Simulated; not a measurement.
Excited configurations of the astatine ion At3+: one electron is placed in a higher orbital outside [Hg] 6p1. The ground configuration is [Hg] 6p2. Calculated with a radial shooting solver on a logarithmic mesh with Libxc functionals: scalar-relativistic Kohn-Sham, PBE, spin-polarised, spherical densities, finite nucleus; open shells are filled with parallel spins first (spin-orbit coupling, left out, can overturn this in heavy ions); Fermi nuclear charge, rms radius 5.5391 fm. Excitation = E - E(ground); binding = E(ion) - E, where the ion is the core of charge +4; n* = 4/sqrt(2 binding) in atomic units, and the quantum defect is n - n*.

outer orbital  excitation (eV)  binding (eV)  quantum defect  <r> (bohr)
5f                      19.212        18.555           1.575       2.722
6d                      15.233        22.534           2.892       3.142
6f                      26.230        11.537           1.656       5.740
7s                      15.447        22.320           3.877       3.831
7p                      19.873        17.894           3.512       4.561
7d                      24.978        12.790           2.874       5.974
7f                      29.909         7.859           1.737       9.224

The Delta-SCF ionisation energy is 37.767 eV (NIST Atomic Spectra Database: 39.650 eV, semi-empirical). Self-interaction in the functional shifts the binding energies and quantum defects, so they are the method's values and not measured ones. Open shells are spherical and high-spin; term and fine-structure splittings are not resolved. Spin-orbit splitting is averaged out at the scalar-relativistic level.

Time and hardware: 9 timed runs behind this needed 0.31 to 0.37 s of wall time each (median 0.33 s), on one thread (processor not recorded).
